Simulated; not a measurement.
Species: Eu V. Configuration: [Kr] 4d10 4f5 5s2 5p5.5 5d0.5 (fractional occupations, a model configuration). Method: Dirac Kohn-Sham, PBE, spin-unpolarised, spherical densities, finite nucleus; open shells fill j = l - 1/2 first; Fermi nuclear charge, rms radius 5.1115 fm; computed with a radial shooting solver on a logarithmic mesh with Libxc functionals.

Normalised radial functions P(r) = r R(r) (large component), r in bohr:

r,5p1/2,5d3/2
0.001409,0.0045,0.0000
0.00188,0.0064,0.0000
0.002507,0.0092,0.0001
0.003317,0.0133,0.0001
0.004424,0.0196,0.0002
0.005901,0.0293,0.0004
0.007808,0.0431,0.0009
0.01041,0.0639,0.0019
0.01389,0.0929,0.0040
0.01853,0.1311,0.0081
0.02451,0.1748,0.0161
0.03269,0.2177,0.0312
0.0436,0.2397,0.0578
0.05769,0.2130,0.0988
0.07695,0.1071,0.1569
0.1026,-0.0784,0.2193
0.1358,-0.2709,0.2538
0.1811,-0.3424,0.2136
0.2416,-0.1571,0.0592
0.3196,0.2196,-0.1715
0.4263,0.5064,-0.3635
0.5686,0.3543,-0.3433
0.7523,-0.2005,-0.0645
1.003,-0.7838,0.3641
1.338,-0.9774,0.7135
1.771,-0.7474,0.8056
2.362,-0.3637,0.6322
3.15,-0.1080,0.3434
4.168,-0.0182,0.1217
5.559,-0.0013,0.0231

5p1/2: eigenvalue -70.059 eV, 3 radial nodes at r = 0.0919, 0.274, 0.688 bohr, <r> = 1.44 bohr, 90 % of the charge inside 2.08 bohr. 5d3/2: eigenvalue -37.962 eV, 2 radial nodes at r = 0.261, 0.788 bohr, <r> = 1.95 bohr, 90 % of the charge inside 2.88 bohr.

The calculation behind this needed 0.16 s (wall time) on one thread (processor not recorded).
